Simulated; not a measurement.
The gradient vanishes at this geometry of H4SSi2 (point group Cs).

```xyz
7

Si     1.3006     0.1565    -0.0396
Si    -1.0383    -0.0456     0.0268
S      2.5064    -1.3723     0.0245
H      1.7932     1.5626    -0.1357
H     -1.6819     1.2930    -0.0388
H     -1.4118    -0.7242     1.2937
H     -1.4681    -0.8701    -1.1310
```
Charge 0, spin multiplicity 1.

Task: A frequency calculation with PBE0/def2-TZVP, restricted as run follows. What does it show?

Result: First-order saddle, 51i cm⁻¹. Harmonic wavenumbers (cm⁻¹): 51i, 132, 369, 403, 510, 534, 730, 798, 874, 928, 931, 2179 (the lowest ones). The lowest imaginary mode moves mainly H5, H6, H7. Stepping along it and relaxing lowers the energy by 0.23 kcal/mol: the bonds are kept (that point against this one: another conformation, H–Si–Si–S torsions 0/121° against 60/180°), and the point group is then Cs (minimum). Another start of this set ends 16.6 kcal/mol lower than the final point ([SiH2]1[SiH2]S1; C2v).
